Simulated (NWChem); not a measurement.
System: AlAsH6O2; SMILES of its parts [AsH3].[OH][AlH][OH]

The following NWChem deck was run.

```
start job
memory heap 200 mb stack 900 mb global 1100 mb
geometry units angstroms noautoz
  Al    -0.029544    -1.313113    -0.433212
  H      0.121735    -1.216926    -2.009910
  O      1.231304    -1.915048     0.569417
  H      2.074574    -2.222611     0.234718
  O     -1.623656    -1.388912     0.216055
  H     -1.797561    -1.758005     1.083912
  As    -0.039683     1.326553     0.206508
  H      0.998562     2.417487     0.034437
  H     -0.332076     1.595645     1.664618
  H     -1.206897     2.106814    -0.351110
end
basis spherical
  Al library sto-3g
  H library sto-3g
  O library sto-3g
  As library sto-3g
end
dft
  xc xpbe96 cpbe96
  iterations 150
  mulliken
end
task dft energy
```

Excerpt of the output:

```
             Northwest Computational Chemistry Package (NWChem) 7.3.0
             --------------------------------------------------------

 C1  symmetry detected

                             Geometry "geometry" -> ""
                             -------------------------

 Output coordinates in angstroms (scale by  1.889725989 to convert to a.u.)

  No.       Tag          Charge          X              Y              Z
 ---- ---------------- ---------- -------------- -------------- --------------
    1 Al                  13.0000    -0.03537939    -1.35836461    -0.48138323
    2 H                    1.0000    -0.02486088    -1.34843946    -2.06817392
    3 O                    8.0000     1.29736103    -1.94052164     0.43634467
    4 H                    1.0000     2.10011662    -2.28735446     0.04517569
    5 O                    8.0000    -1.56570842    -1.35794352     0.31018426
    6 H                    1.0000    -1.66862222    -1.67661109     1.20879880
    7 As                  33.0000     0.06964898     1.31036488     0.01261375
    8 H                    1.0000     1.11163129     2.36293392    -0.30998414
    9 H                    1.0000    -0.08412330     1.66266437     1.47419785
   10 H                    1.0000    -1.12584661     2.09122696    -0.48051735

 Effective nuclear repulsion energy (a.u.)     330.6541523328

  pbe96 is a nonlocal functional; adding pw91lda local functional.

                                 NWChem DFT Module
                                 -----------------

 Summary of "ao basis" -> "ao basis" (spherical)
 ------------------------------------------------------------------------------
       Tag                 Description            Shells   Functions and Types
 ---------------- ------------------------------  ------  ---------------------
 Al                          sto-3g                  5        9   3s2p
 H                           sto-3g                  1        1   1s
 O                           sto-3g                  3        5   2s1p
 As                          sto-3g                  8       18   4s3p1d

            General Information
            -------------------
          SCF calculation type: DFT
          Wavefunction type:  closed shell.
          No. of atoms     :    10
          No. of electrons :    68
           Alpha electrons :    34
            Beta electrons :    34
          Charge           :     0
          Spin multiplicity:     1
          Use of symmetry is: off; symmetry adaption is: off
          Maximum number of iterations: 150
          AO basis - number of functions:    43
                     number of shells:    25
          Convergence on energy requested:  1.00D-06
          Convergence on density requested:  1.00D-05
          Convergence on gradient requested:  5.00D-04

              XC Information
              --------------
          PerdewBurkeErnzerhof Exchange Functional  1.000
            Perdew 1991 LDA Correlation Functional  1.000 local
           PerdewBurkeErnz. Correlation Functional  1.000 non-local

             Grid Information
             ----------------
          Grid used for XC integration:  medium
          Radial quadrature: Mura-Knowles
          Angular quadrature: Lebedev.
          Tag              B.-S. Rad. Rad. Pts. Rad. Cut. Ang. Pts.
          ---              ---------- --------- --------- ---------
          Al                  1.25       88          10.0       590
          H                   0.35       45          12.0       434
          O                   0.60       49          11.0       434
          As                  1.15      112          10.0       590
          Grid pruning is: on
          Number of quadrature shells:   568
          Spatial weights used:  Erf1

      Superposition of Atomic Density Guess
      -------------------------------------

 Sum of atomic energies:       -2598.41386352

      Non-variational initial energy
      ------------------------------

 Total energy =   -2598.058843
 1-e energy   =   -4308.300522
 2-e energy   =    1379.587526
 HOMO         =      -0.149730
 LUMO         =       0.317869

     ---------------------------------------------
      Total Density - Mulliken Population Analysis
     ---------------------------------------------

    Atom       Charge   Shell Charges
 -----------   ------   -------------------------------------------------------
    1 Al  13    11.68   2.00  1.98  5.78  0.92  0.99
    2 H    1     1.32   1.32
    3 O    8     8.97   2.00  1.83  5.13
    4 H    1     0.64   0.64
    5 O    8     8.97   2.00  1.84  5.13
    6 H    1     0.65   0.65
    7 As  33    32.68   2.00  2.00  6.00  2.00  5.95  1.64  3.10  9.99
    8 H    1     1.03   1.03
    9 H    1     1.04   1.04
   10 H    1     1.03   1.03

   convergence    iter        energy       DeltaE   RMS-Dens  Diis-err
 ---------------- ----- ----------------- --------- --------- ---------
 d= 0,ls=0.0,diis     1  -2601.1523212835 -2.93D+03  1.33D-01  1.01D+00
 d= 0,ls=0.5,diis     2  -2598.3930093767  2.76D+00  3.97D-02  1.49D+01
 d= 0,ls=0.5,diis     3  -2600.0196614879 -1.63D+00  3.39D-02  7.10D+00
 d= 0,ls=0.5,diis     4  -2600.8482292193 -8.29D-01  2.05D-02  2.48D+00
 d= 0,ls=0.5,diis     5  -2601.1494116690 -3.01D-01  1.60D-02  7.35D-01
 d= 0,ls=0.5,diis     6  -2601.2727512581 -1.23D-01  1.08D-02  1.66D-01
  Resetting Diis
 d= 0,ls=0.5,diis     7  -2601.3136393117 -4.09D-02  6.68D-03  3.90D-02
 d= 0,ls=0.5,diis     8  -2601.3270791421 -1.34D-02  5.46D-03  1.27D-02
 d= 0,ls=0.5,diis     9  -2601.3332037412 -6.12D-03  3.11D-03  4.74D-03
 d= 0,ls=0.5,diis    10  -2601.3355646664 -2.36D-03  1.99D-03  1.82D-03
 d= 0,ls=0.5,diis    11  -2601.3365438054 -9.79D-04  1.46D-03  1.13D-03
 d= 0,ls=0.5,diis    12  -2601.3370925144 -5.49D-04  1.09D-03  7.23D-04
 d= 0,ls=0.5,diis    13  -2601.3374105776 -3.18D-04  8.17D-04  4.30D-04
 d= 0,ls=0.5,diis    14  -2601.3375925192 -1.82D-04  6.14D-04  2.43D-04
 d= 0,ls=0.5,diis    15  -2601.3376960343 -1.04D-04  4.58D-04  1.29D-04
 d= 0,ls=0.5,diis    16  -2601.3377532185 -5.72D-05  3.41D-04  6.88D-05
 d= 0,ls=0.5,diis    17  -2601.3377846947 -3.15D-05  2.55D-04  3.68D-05
 d= 0,ls=0.5,diis    18  -2601.3378020704 -1.74D-05  1.88D-04  1.95D-05
 d= 0,ls=0.5,diis    19  -2601.3378114649 -9.39D-06  1.39D-04  1.07D-05
 d= 0,ls=0.5,diis    20  -2601.3378166396 -5.17D-06  1.04D-04  5.79D-06
 d= 0,ls=0.5,diis    21  -2601.3378194889 -2.85D-06  7.70D-05  3.15D-06
 d= 0,ls=0.5,diis    22  -2601.3378210538 -1.56D-06  5.70D-05  1.71D-06
 d= 0,ls=0.5,diis    23  -2601.3378219117 -8.58D-07  4.23D-05  9.35D-07
 d= 0,ls=0.5,diis    24  -2601.3378223826 -4.71D-07  3.14D-05  5.13D-07
 d= 0,ls=0.5,diis    25  -2601.3378226412 -2.59D-07  2.32D-05  2.82D-07
 d= 0,ls=0.5,diis    26  -2601.3378227832 -1.42D-07  1.72D-05  1.56D-07
 d= 0,ls=0.5,diis    27  -2601.3378228614 -7.82D-08  1.28D-05  8.59D-08
 d= 0,ls=0.5,diis    28  -2601.3378229046 -4.32D-08  9.50D-06  4.72D-08

         Total DFT energy =    -2601.337822928283
      One electron energy =    -4303.115461184823
           Coulomb energy =     1492.643118494393
    Exchange-Corr. energy =     -121.519632570653
 Nuclear repulsion energy =      330.654152332800

 Numeric. integr. density =       67.999984021043

                       DFT Final Molecular Orbital Analysis
                       ------------------------------------

 Vector   32  Occ=2.000000D+00  E=-4.386200D-02
              MO Center=  9.3D-01, -1.8D+00,  2.9D-01, r^2= 1.8D+00
   Bfn.  Coefficient  Atom+Function         Bfn.  Coefficient  Atom+Function
  ----- ------------  ---------------      ----- ------------  ---------------
    15      0.807842   3 O  pz               12      0.297621   3 O  s
    10      0.274954   2 H  s                 7     -0.208833   1 Al px
    14     -0.191099   3 O  py               19      0.172335   5 O  px
    18     -0.161248   5 O  s                20     -0.148519   5 O  py
     3      0.108881   1 Al px               16     -0.101328   4 H  s

 Vector   33  Occ=2.000000D+00  E=-3.460901D-02
              MO Center= -2.3D-01, -1.4D+00,  2.4D-01, r^2= 3.1D+00
   Bfn.  Coefficient  Atom+Function         Bfn.  Coefficient  Atom+Function
  ----- ------------  ---------------      ----- ------------  ---------------
    14      0.531053   3 O  py               20      0.453259   5 O  py
    19      0.392524   5 O  px               21      0.286936   5 O  pz
    13      0.279495   3 O  px                8      0.249120   1 Al py
    32     -0.245758   7 As s                34      0.178453   7 As py
    41      0.138644   8 H  s                 4     -0.109277   1 Al py

 Vector   34  Occ=2.000000D+00  E=-1.384240D-02
              MO Center= -2.2D-01, -1.6D+00,  3.6D-01, r^2= 2.6D+00
   Bfn.  Coefficient  Atom+Function         Bfn.  Coefficient  Atom+Function
  ----- ------------  ---------------      ----- ------------  ---------------
    20      0.687091   5 O  py               14     -0.616365   3 O  py
    13     -0.283048   3 O  px               21      0.236300   5 O  pz
    41      0.072118   8 H  s                10      0.060480   2 H  s
    33     -0.055059   7 As px               15     -0.038273   3 O  pz
    43     -0.037226  10 H  s                19      0.035915   5 O  px

 Vector   35  Occ=0.000000D+00  E= 1.576182D-01
              MO Center=  3.0D-01,  1.4D+00, -3.3D-03, r^2= 2.5D+00
   Bfn.  Coefficient  Atom+Function         Bfn.  Coefficient  Atom+Function
  ----- ------------  ---------------      ----- ------------  ---------------
    41     -0.838625   8 H  s                33      0.768499   7 As px
    35     -0.581980   7 As pz               42      0.465906   9 H  s
    34      0.267167   7 As py               29     -0.191291   7 As px
    43      0.190663  10 H  s                 6     -0.171504   1 Al s
    19      0.152312   5 O  px               31      0.145036   7 As pz

[...]
```

Level: PBE/STO-3G. The geometry was optimised at PBE0/def2-SVP.
